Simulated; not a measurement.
CHCl, SMILES `[CH]Cl` (charge 0, multiplicity 1).

Cartesian coordinates (Å):
```xyz
3

C     -0.2928     0.5263     0.0000
Cl     1.2439    -0.1567     0.0000
H     -0.9511    -0.3696     0.0000
```
Charge 0, spin multiplicity 1.

Problem. Give the natural occupations of the active orbitals, the CASSCF energy and the corrected energy for frozen-core SC-NEVPT2@CASSCF(2e,2o)/cc-pVTZ // PBE0-D3(BJ)/def2-TZVP.

Solution. 
The natural occupations comes out as 1.93, 0.07. The CASSCF energy is -497.8746 Ha. The corrected energy is -498.1764 Ha.
